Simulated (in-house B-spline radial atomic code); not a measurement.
Fr⁺. Computed with a B-spline radial atomic code. Model: all-electron spherical atom, spin shells full or empty, radial basis limit, no spin-orbit coupling, Breit or QED, empty-state partial waves extrapolated as (l+1/2)^-4, RPA, G0W0 and static COHSEX of the highest shell as one setting changes (uncorrelated shells keep exact exchange).

Without the two-electron picture change, core correlation of heavy ions comes too large.

Given: element Fr; charge 1; filled core Xe; hamiltonian one-electron scalar X2C; mean-field start PBE; highest l of empty states 9; nuclear rms radius 5.6951 fm; highest mean-field shell 6p.

Shell: 4f 7 7, 5d 5 5, 6s 1 1, 6p 3 3 (electrons up and down).

```json
{"lowest nl shells left uncorrelated": "0", "RPA correlation energy (hartree)": "-7.7358", "G0W0 level (eV)": "-22.225", "G0W0 minus most complete (meV)": "0", "COHSEX level (eV)": "-24.75", "linearised minus solved G0W0 (meV)": "-49"}
{"lowest nl shells left uncorrelated": "1", "RPA correlation energy (hartree)": "-7.47", "G0W0 level (eV)": "-22.225", "G0W0 minus most complete (meV)": "0.2", "COHSEX level (eV)": "-24.75", "linearised minus solved G0W0 (meV)": "-49"}
{"lowest nl shells left uncorrelated": "2", "RPA correlation energy (hartree)": "-7.2492", "G0W0 level (eV)": "-22.225", "G0W0 minus most complete (meV)": "0.2", "COHSEX level (eV)": "-24.75", "linearised minus solved G0W0 (meV)": "-49"}
{"lowest nl shells left uncorrelated": "3", "RPA correlation energy (hartree)": "-6.6124", "G0W0 level (eV)": "-22.225", "G0W0 minus most complete (meV)": "0.6", "COHSEX level (eV)": "-24.749", "linearised minus solved G0W0 (meV)": "-49"}
{"lowest nl shells left uncorrelated": "4", "RPA correlation energy (hartree)": "-6.4092", "G0W0 level (eV)": "-22.225", "G0W0 minus most complete (meV)": "0.4", "COHSEX level (eV)": "-24.75", "linearised minus solved G0W0 (meV)": "-49"}
{"lowest nl shells left uncorrelated": "5", "RPA correlation energy (hartree)": "-5.7771", "G0W0 level (eV)": "-22.227", "G0W0 minus most complete (meV)": "-1.9", "COHSEX level (eV)": "-24.756", "linearised minus solved G0W0 (meV)": "-49.1"}
{"lowest nl shells left uncorrelated": "6", "RPA correlation energy (hartree)": "?", "G0W0 level (eV)": "?", "G0W0 minus most complete (meV)": "?", "COHSEX level (eV)": "?", "linearised minus solved G0W0 (meV)": "?"}
{"lowest nl shells left uncorrelated": "7", "RPA correlation energy (hartree)": "-4.5297", "G0W0 level (eV)": "-22.225", "G0W0 minus most complete (meV)": "0.2", "COHSEX level (eV)": "-24.749", "linearised minus solved G0W0 (meV)": "-49"}
{"lowest nl shells left uncorrelated": "8", "RPA correlation energy (hartree)": "-3.9602", "G0W0 level (eV)": "-22.242", "G0W0 minus most complete (meV)": "-16.7", "COHSEX level (eV)": "-24.788", "linearised minus solved G0W0 (meV)": "-49.4"}
{"lowest nl shells left uncorrelated": "9", "RPA correlation energy (hartree)": "-2.9805", "G0W0 level (eV)": "-22.227", "G0W0 minus most complete (meV)": "-1.3", "COHSEX level (eV)": "-24.76", "linearised minus solved G0W0 (meV)": "-49"}
{"lowest nl shells left uncorrelated": "10", "RPA correlation energy (hartree)": "-1.5771", "G0W0 level (eV)": "-22.166", "G0W0 minus most complete (meV)": "59.3", "COHSEX level (eV)": "-24.641", "linearised minus solved G0W0 (meV)": "-47.5"}
{"lowest nl shells left uncorrelated": "11", "RPA correlation energy (hartree)": "?", "G0W0 level (eV)": "?", "G0W0 minus most complete (meV)": "?", "COHSEX level (eV)": "?", "linearised minus solved G0W0 (meV)": "?"}
{"lowest nl shells left uncorrelated": "12", "RPA correlation energy (hartree)": "-1.0349", "G0W0 level (eV)": "-22.163", "G0W0 minus most complete (meV)": "62", "COHSEX level (eV)": "-24.646", "linearised minus solved G0W0 (meV)": "-47.6"}
{"lowest nl shells left uncorrelated": "13", "RPA correlation energy (hartree)": "-0.31147", "G0W0 level (eV)": "-21.889", "G0W0 minus most complete (meV)": "336", "COHSEX level (eV)": "-24.149", "linearised minus solved G0W0 (meV)": "-42.4"}
{"lowest nl shells left uncorrelated": "14", "RPA correlation energy (hartree)": "-0.21636", "G0W0 level (eV)": "-22.095", "G0W0 minus most complete (meV)": "130.6", "COHSEX level (eV)": "-24.331", "linearised minus solved G0W0 (meV)": "-46.3"}
```

Q: What follows for lowest nl shells left uncorrelated = 6?

A: RPA correlation energy -4.7185 hartree; G0W0 level -22.223 eV; G0W0 minus most complete 2.9 meV; COHSEX level -24.744 eV; linearised minus solved G0W0 -48.9 meV.

Q: What follows for lowest nl shells left uncorrelated = 11?

A: RPA correlation energy -1.4437 hartree; G0W0 level -22.168 eV; G0W0 minus most complete 57.3 meV; COHSEX level -24.647 eV; linearised minus solved G0W0 -47.6 meV.

Time and hardware: 15 timed runs behind this needed 1.2 to 6.3 s of wall time each (median 4.4 s), on one thread of Arm Neoverse V1. The hosts were shared, so the times are rough.
